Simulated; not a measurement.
A set of 12 reactions (group exchange), with CCSD(T)/CBS values in kJ/mol:

```
                                                                     reaction      ΔE
`[NH2][GaH][CH2]F` + `C#[C][GeH2][CH2]Cl` → `C#[C][GeH2][GaH][NH2]` + `FCCCl`   -64.7
                      `[NH2][GaH][CH2]F` + `C=N` → `N=C[CH2][GaH][NH2]` + H–F  -106.0
                          `C[SiH2]BBr` + `S=C=CCl` → `S=C=CBBr` + `C[SiH2]Cl`  -269.5
                          `N=C([SiH3])[TeH]` + `BO` → `OB[TeH]` + `N=C[SiH3]`   -59.2
        `[OH][GeH]([OH])[Cl]` + `CNC(S)S` → `C[NH][GeH]([OH])[Cl]` + `OC(S)S`    48.2
                                                `NCBF` + `CC` → `CCBCN` + H–F   144.4
                      `S[SiH2][TeH]` + `FC1CO1` → `FC1([TeH])CO1` + `[SiH3]S`   110.4
                     `C[SiH2][Al]([F])[F]` + BH₃ → `B[SiH2]C` + `[F][AlH][F]`    26.0
   `CC[N](C)[GaH][CH3]` + `CC(=O)CC=O` → `CCC(=O)CC(C)=O` + `C[NH][GaH][CH3]`   -57.8
        `CO[SiH](F)[Se]C` + `[F][InH][F]` → `C[Se][In]([F])[F]` + `CO[SiH2]F`   -37.1
             `[AlH2][O]C=S` + `[OH][GaH2]` → `[OH][GaH][CH]=S` + `[OH][AlH2]`   -29.0
                                    `CS[SiH](F)S` + CH₄ → `CS[SiH](C)S` + H–F   135.1
```

Calculated with an electronic-structure code (gas phase, PBE0-D4/def2-TZVP geometries, no zero-point term in ΔE). CCSD(T)/CBS adds triple-zeta CCSD(T) − MP2 to the extrapolated MP2 energy (def2 sets, frozen cores). This one scheme is used for every species. Functionals use def2-TZVPP. B3LYP here is the variant with VWN-RPA as its local correlation; programs differ in this. Elements past krypton have def2 core potentials. For Br, Ga, Ge, In, Se, Te outer-core shells are correlated without core-valence functions, which leaves a few kJ/mol of doubt a bond. Scalar relativity is left out up to krypton. One conformer a species, not always the lowest.

Give the mean, mean absolute and largest difference (level minus CCSD(T)/CBS, kJ/mol) for: PBE-D4, r2SCAN-D4, B3LYP-D4, ωB97X-V, ωB97M-V, B2PLYP, PBE, r2SCAN, PBE0, MP2/def2-TZVPP, CCSD/def2-TZVPP, HF/def2-QZVPP, SCS-MP2/def2-QZVPP, CCSD/CBS(def2). (Estimate.)

The calculation gave: 
```json
{"level": "PBE-D4", "mean": "3.6", "mean absolute": "5.6", "largest": "23.8"}
{"level": "r2SCAN-D4", "mean": "3.0", "mean absolute": "6.7", "largest": "24.8"}
{"level": "B3LYP-D4", "mean": "4.7", "mean absolute": "5.9", "largest": "20.1"}
{"level": "ωB97X-V", "mean": "4.0", "mean absolute": "5.7", "largest": "19.0"}
{"level": "ωB97M-V", "mean": "2.6", "mean absolute": "5.4", "largest": "15.0"}
{"level": "B2PLYP", "mean": "3.2", "mean absolute": "6.2", "largest": "15.3"}
{"level": "PBE", "mean": "3.8", "mean absolute": "5.9", "largest": "24.5"}
{"level": "r2SCAN", "mean": "3.1", "mean absolute": "7.1", "largest": "24.9"}
{"level": "PBE0", "mean": "2.3", "mean absolute": "5.8", "largest": "21.8"}
{"level": "MP2/def2-TZVPP", "mean": "-1.1", "mean absolute": "3.9", "largest": "-17.5"}
{"level": "CCSD/def2-TZVPP", "mean": "1.3", "mean absolute": "2.9", "largest": "7.5"}
{"level": "HF/def2-QZVPP", "mean": "4.9", "mean absolute": "14.8", "largest": "29.6"}
{"level": "SCS-MP2/def2-QZVPP", "mean": "0.8", "mean absolute": "3.3", "largest": "-10.1"}
{"level": "CCSD/CBS(def2)", "mean": "0.2", "mean absolute": "1.7", "largest": "-3.6"}
```

The largest T1 diagnostic in the set is 0.018, for `[AlH2][O]C=S` (customary mark 0.02).

CCSD(T)/CBS is a level of theory with its own doubt, and the functionals carry their triple-zeta basis error, so these figures describe this set and don't rank the functionals.

Wall-clock times of runs on species here (2 to 18 atoms): PBE-D4/def2-TZVPP single point (45 runs), 0.2 to 12 s each on 2 to 4 threads, plus one NVIDIA H100 GPU for 4 of the runs; B3LYP-D4/def2-TZVPP single point (45 runs), 0.25 to 17 s each on 2 to 4 threads, plus one NVIDIA H100 GPU for 4 of the runs; wB97X-V/def2-TZVPP single point (45 runs), 0.4 to 17 s each on 2 to 4 threads, plus one NVIDIA H100 GPU for 4 of the runs; wB97M-V/def2-TZVPP single point (45 runs), 0.55 to 23 s each on 2 to 4 threads, plus one NVIDIA H100 GPU for 4 of the runs; PBE0-D4/def2-TZVP relaxation (45 runs), 0.76 s to 1.7 min each on 2 to 4 threads, plus one NVIDIA H100 GPU for 5 of the runs; PBE0-D4/def2-TZVP vibrational analysis (32 runs), 1.2 s to 4.1 min each on 2 to 4 threads. They ran on various AMD EPYC, Arm Neoverse and Intel Xeon processors (where recorded). Some hosts and some GPUs were shared with other jobs. The program was a development build.
